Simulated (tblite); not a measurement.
C₂H₈O₄Si₂.
SMILES with atom numbers: `[OH:1][Si@@H:2]1[O:3][CH2:4][C@@H:5]([O:6][SiH3:7])[O:8]1` (hydrogens: H9 on O1; H10 on Si2; H11, H12 on C4; H13 on C5; H14, H15, H16 on Si7)

Structure used (GFN2-xTB), in Å, numbered top down from 1:
```
atom  x, y, z in Å
O1    -2.401    1.800   -0.811
Si2   -1.409    0.568   -0.539
O3    -1.957   -0.561    0.511
C4    -0.975   -0.944    1.423
C5     0.267   -0.036    1.220
O6     1.308   -0.797    0.747
Si7    2.410   -0.311   -0.356
O8    -0.078    0.975    0.343
H9    -2.749    2.345   -0.108
H10   -1.110    0.051   -1.854
H11   -1.378   -0.853    2.435
H12   -0.676   -1.979    1.238
H13    0.581    0.434    2.166
H14    3.248   -1.501   -0.297
H15    1.819   -0.090   -1.676
H16    3.094    0.907    0.081
```

Calculated harmonic vibrations of the isolated species, GFN2-xTB (tblite), most abundant isotopes, no scaling. Errors from tens to a few hundred cm⁻¹ against measured bands are possible. Modes of hydrogen on silicon can be 10 to 20 % off. One conformer, not necessarily the lowest.

Harmonic wavenumbers (cm⁻¹): 37.7, 65.6, 94.1, 134.1, 157.8, 171.5, 276.4, 290.0, 366.4, 468.3, 530.0, 607.0, 621.7, 658.5, 708.0, 717.8, 743.9, 769.2, 795.2, 802.8, 815.3, 819.6, 835.8, 930.3, 989.4, 1021.1, 1093.9, 1123.9, 1150.9, 1198.7, 1272.0, 1292.3, 1328.1, 1467.8, 2234.5, 2261.3, 2320.8, 2440.7, 2848.1, 2948.2, 2960.7, 3629.9.

A = 2842, B = 990.5, C = 819.0 MHz; mass 151.996 u (most abundant isotopes); point group C1, symmetry number 1.

Problem. Zero-point energy?

Solution. ½Σν̃ = 23000 cm⁻¹ = 65.76 kcal/mol.

Problem. Entropy at 350 K, 1 bar (ideal gas, RRHO, classical rotation)?

Solution. Translation 41.79, rotation 29.80, vibration 35.80: S = 107.4 cal/(mol K).

Problem. And Cp and H(350 K) − H(0)?

Solution. Cp = 43.79 cal/(mol K), of which vibrations give 35.84 (their classical limit is 42 R = 83.5); H(350 K) − H(0) = 9.19 kcal/mol without the zero-point energy, 6.41 from vibrations.

Problem. How do the functions run with temperature in this model?

Solution. 
```
 T (K)  S (cal/(mol K))  Cp (cal/(mol K))  H − H(0) (kcal/mol)  G − H(0) (kcal/mol)  ln q(vib)
   150             80.0              23.6                 2.43                -9.57       3.46
   250             94.4              33.9                 5.29               -18.30       6.16
298.15            100.8              38.9                 7.04               -23.00       7.43
   400            113.5              48.0                11.49               -33.92      10.11
   600            135.6              60.5                22.45               -58.89      15.21
   900            162.4              71.4                42.39              -103.75      22.21
```

q(vib) and H(0) count from the zero-point level.

Problem. Blend soft modes into free rotors: weight 1/[1 + (100 cm⁻¹/ν̃)⁴] for the oscillator and the rest for a rotor with moment μB/(μ + B), μ = h/(8π²ν), B = 10⁻⁴⁴ kg m². What vibrational entropy results?

Solution. 32.52 cal/(mol K) in place of 35.80, which changes −T·S at 350 K by +1.15 kcal/mol.

Hindered rotation and anharmonicity are outside this model. Other conformers, if any are populated, would add a mixing term that is left out. The structure is chiral; the term R ln 2 for an equal mix with its mirror image is left out.

Time and hardware: the GFN2-xTB harmonic vibrations run behind this (16 atoms in its input) took 1 s of wall time on one thread of Arm Neoverse N1, with a peak memory of 0.18 GiB. The host was shared with other jobs.
